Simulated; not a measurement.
Species: the bromine ion Br3+. Configuration: [Ar] 3d9 4s2 4p2 4f1 (not the ground configuration). Method: Dirac Kohn-Sham, HCTH/407, spin-unpolarised, spherical densities, point nucleus; open shells are shared between the two j in proportion to 2j + 1; computed with a radial shooting solver on a logarithmic mesh with Libxc functionals.

Unscreened Slater integrals over Kohn-Sham orbitals (eV). Large and small components are both included. Empty in this configuration: 4d3/2.

\begin{tabular}{lr}
integral & value \\ \hline
F0(4f7/2,4f7/2) & 6.2766 \\
F2(4f7/2,4f7/2) & 3.2539 \\
F4(4f7/2,4f7/2) & 2.1079 \\
F6(4f7/2,4f7/2) & 1.5376 \\
F0(4f7/2,4f5/2) & 6.2771 \\
F2(4f7/2,4f5/2) & 3.2541 \\
F4(4f7/2,4f5/2) & 2.1080 \\
G2(4f7/2,4f5/2) & 3.2538 \\
G4(4f7/2,4f5/2) & 2.1078 \\
G6(4f7/2,4f5/2) & 1.5375 \\
F0(4f7/2,4p3/2) & 7.9601 \\
F2(4f7/2,4p3/2) & 2.5787 \\
G2(4f7/2,4p3/2) & 1.6285 \\
G4(4f7/2,4p3/2) & 1.0747 \\
F0(4f7/2,4p1/2) & 7.9706 \\
G4(4f7/2,4p1/2) & 1.0440 \\
F0(4f7/2,4d3/2) & 7.6409 \\
F2(4f7/2,4d3/2) & 3.1807 \\
G3(4f7/2,4d3/2) & 2.0705 \\
G5(4f7/2,4d3/2) & 1.4418 \\
F0(4f5/2,4f5/2) & 6.2776 \\
F2(4f5/2,4f5/2) & 3.2542 \\
F4(4f5/2,4f5/2) & 2.1080 \\
F0(4f5/2,4p3/2) & 7.9615 \\
F2(4f5/2,4p3/2) & 2.5797 \\
G2(4f5/2,4p3/2) & 1.6293 \\
G4(4f5/2,4p3/2) & 1.0752 \\
F0(4f5/2,4p1/2) & 7.9720 \\
G2(4f5/2,4p1/2) & 1.5840 \\
F0(4f5/2,4d3/2) & 7.6420 \\
F2(4f5/2,4d3/2) & 3.1815 \\
G1(4f5/2,4d3/2) & 3.4510 \\
G3(4f5/2,4d3/2) & 2.0714 \\
F0(4p3/2,4p3/2) & 14.905 \\
F2(4p3/2,4p3/2) & 7.9395 \\
F0(4p3/2,4p1/2) & 15.010 \\
G2(4p3/2,4p1/2) & 7.9876 \\
F0(4p3/2,4d3/2) & 12.676 \\
F2(4p3/2,4d3/2) & 6.2722 \\
G1(4p3/2,4d3/2) & 7.6800 \\
G3(4p3/2,4d3/2) & 4.7269 \\
F0(4p1/2,4p1/2) & 15.118 \\
F0(4p1/2,4d3/2) & 12.735 \\
G1(4p1/2,4d3/2) & 7.6061 \\
F0(4d3/2,4d3/2) & 11.273 \\
F2(4d3/2,4d3/2) & 5.8372 \\
\end{tabular}

The run behind this took 0.29 s (wall time) on one thread (processor not recorded).
